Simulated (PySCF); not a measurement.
Ranking problems on computed properties.

Each SMILES stands for a single optimised conformer of the isolated species, non-relativistic unless stated. Electronic properties by PySCF.

The conformers computed, where there is a choice (atom-mapped SMILES and torsion angles):
- `[CH3:1][CH:2]([CH3:3])[P@:4](=[O:5])([CH2:6][OH:7])[CH2:8][SiH3:9]`: C1–C2–P4–O5 54°, C2–P4–C6–O7 172°, C2–P4–C8–Si9 -64°, H–O7–C6–P4 -45°
- `[N:1]#[C:2][CH2:3][Si@@H:4]([SiH2:5][NH2:6])[N:7]([SiH3:8])[SiH3:9]`: C2–C3–Si4–Si5 56°, C3–Si4–Si5–N6 -11°, C3–Si4–N7–Si8 -55°, H–N6–Si5–Si4 -42°, H–N6–Si5–Si4 177°
- `[F:1][CH2:2][c:3]1[n:4][cH:5][nH:6][n:7]1`: F1–C2–C3–N4 93°
- `[F:1][SiH:2]([F:3])[Si@@H:4]1[CH2:5][C@H:6]1[CH:7]([Cl:8])[Cl:9]`: F1–Si2–Si4–C5 -168°, C5–C6–C7–Cl8 159°
- `[CH3:1][O:2][C:3]1=[C:4]([Cl:5])[O:6][CH2:7][CH2:8]1`: C1–O2–C3–C4 2°
- `[F:1][C:2]([F:3])=[C:4]([F:5])[P:6]1[CH:7]=[C:8]1[C:9]([F:10])([F:11])[F:12]`: C2–C4–P6–C7 168°, C7–C8–C9–F10 123°
- `[CH2:1]=[CH:2][SiH2:3][C@:4]([CH3:5])([Cl:6])[CH2:7][Cl:8]`: C1–C2–Si3–C4 108°, C2–Si3–C4–C5 -172°, Si3–C4–C7–Cl8 -56°

The conformers of `CCCNNCC(F)(F)F` aren't listed.

Problem. Rank by dipole moment, lowest first (PBE0/pcSseg-1 at GFN2-xTB geometries).
A. `CC#P` (C2H3P)
B. `C(C)(C)[P@](=O)(CO)C[SiH3]` (C5H15O2PSi)
C. `FCC1=NNC=N1` (C3H4FN3)
D. `N#CC[Si@@H]([SiH2]N)N([SiH3])[SiH3]` (C2H13N3Si4)

Solution. A (1.73 D), D (3.08 D), B (3.64 D), C (4.06 D).

Problem. Rank by smallest rotational constant, lowest first (GFN2-xTB).
A. `N#CC[Si@@H]([SiH2]N)N([SiH3])[SiH3]`
B. `COC1=C(Cl)OCC1`
C. `FCc1nc[nH]n1`
D. `F[SiH](F)[Si@@H]1C[C@H]1C(Cl)Cl`

Solution. D (0.306 GHz), A (0.467 GHz), B (0.981 GHz), C (1.683 GHz).

Problem. By how much do the two ends of that ranking differ?

Solution. By 1.377 GHz, between `FCc1nc[nH]n1` and `F[SiH](F)[Si@@H]1C[C@H]1C(Cl)Cl`.

Problem. Rank by HOMO–LUMO gap, highest first (PBE0/pcSseg-1 at GFN2-xTB geometries).
A. `FC(F)(C1P(C=1)C(=C(F)F)F)F` (C5HF6P)
B. `COC1=C(Cl)OCC1` (C5H7ClO2)
C. `CC#P` (C2H3P)
D. `CCCNNCC(F)(F)F` (C5H11F3N2)
E. `N#CC[Si@@H]([SiH2]N)N([SiH3])[SiH3]` (C2H13N3Si4)
F. `C=C[SiH2][C@](C)(Cl)CCl` (C5H10Cl2Si)
G. `C([P@@](C(C)C)(C[SiH3])=O)O` (C5H15O2PSi)

Solution. D (8.09 eV), G (7.96 eV), F (7.30 eV), B (6.72 eV), C (6.56 eV), E (6.36 eV), A (6.04 eV).

Problem. By how much do the two ends of that ranking differ?

Solution. By 2.05 eV, between `CCCNNCC(F)(F)F` and `FC(F)=C(F)P1C=C1C(F)(F)F`.

Problem. Rank by HOMO energy, highest first (PBE0/pcSseg-1 at GFN2-xTB geometries).
A. `ClC(Cl)[C@@H]1C[Si@H]1[SiH](F)F` (C3H6Cl2F2Si2)
B. `C([P@](=O)(C(C)C)CO)[SiH3]` (C5H15O2PSi)
C. `N#CC[Si@@H]([SiH2]N)N([SiH3])[SiH3]` (C2H13N3Si4)
D. `C(CNNCCC)(F)(F)F` (C5H11F3N2)
E. `FC(F)=C(F)P1C=C1C(F)(F)F` (C5HF6P)
F. `CC#P` (C2H3P)

Solution. D (-6.93 eV), C (-7.25 eV), B (-7.36 eV), F (-7.48 eV), E (-7.68 eV), A (-7.79 eV).

Problem. Give the two extremes of that set in hartree.

Solution. `F[SiH](F)[Si@@H]1C[C@H]1C(Cl)Cl`: -0.286 Eh; `CCCNNCC(F)(F)F`: -0.255 Eh.

Timing: 9 timed runs behind this (PBE0/pcSseg-1 NMR shielding; inputs of 6 to 24 atoms) needed 2.6 s to 1.8 min of wall time each (median 44 s), on one thread of various Arm Neoverse and Intel Xeon processors (where recorded). Some hosts were shared, so the times are rough.
